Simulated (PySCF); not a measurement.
Al2(mu-OH)2(H)4 (Al₂H₆O₂), SMILES [AlH2][OH].[OH][AlH2] (of the two monomers; the molecule is their bridged dimer), neutral, multiplicity 1.

Geometry: TPSSh-D3(BJ)/def2-SVP. A frequency run showed that this geometry is not a minimum. The isomer is the one that the SMILES or the coordinates give; other isomers of the formula were not compared.

Method: TDDFT-M06-2X/def2-SVPD (PySCF).

Vertical excitations.  State labels are in the subgroup D2h.

| state | symmetry | energy (eV) | λ (nm) | f | main pairs |
|---|---|---|---|---|---|
| S1 | B1g | 6.04 | 205 | 0.000 | HOMO→LUMO 84 % |
| S2 | Au | 6.30 | 197 | 0.000 | HOMO−1→LUMO 71 %, HOMO→LUMO+3 24 % |
| S3 | B3u | 6.82 | 182 | 0.024 | HOMO→LUMO+1 87 % |
| S4 | B2g | 7.20 | 172 | 0.000 | HOMO−1→LUMO+1 85 % |
| S5 | B3u | 7.61 | 163 | 0.001 | HOMO→LUMO+4 61 %, HOMO−1→LUMO+2 28 % |
| S6 | B2g | 7.61 | 163 | 0.000 | HOMO→LUMO+2 61 %, HOMO−1→LUMO+4 33 % |
| S7 | Au | 7.74 | 160 | 0.000 | HOMO→LUMO+3 69 %, HOMO−1→LUMO 27 % |
| S8 | B3g | 7.79 | 159 | 0.000 | HOMO−2→LUMO 92 % |
| S9 | B1g | 7.89 | 157 | 0.000 | HOMO−1→LUMO+3 70 %, HOMO→LUMO 13 %, HOMO→LUMO+6 13 % |
| S10 | B3u | 8.05 | 154 | 0.546 | HOMO→LUMO+5 82 % |
| T1 | B1g | 5.77 | 215 | 0 | HOMO→LUMO 77 %, HOMO−1→LUMO+3 14 % |
| T2 | Au | 5.99 | 207 | 0 | HOMO−1→LUMO 63 %, HOMO→LUMO+3 26 % |
| T3 | B3u | 6.70 | 185 | 0 | HOMO→LUMO+1 82 % |
| T4 | B2g | 7.08 | 175 | 0 | HOMO−1→LUMO+1 42 %, HOMO−1→LUMO+4 31 %, HOMO→LUMO+8 12 % |
Triplets are in the Tamm–Dancoff approximation, which puts them higher than full response would, so one can lie above its singlet here.
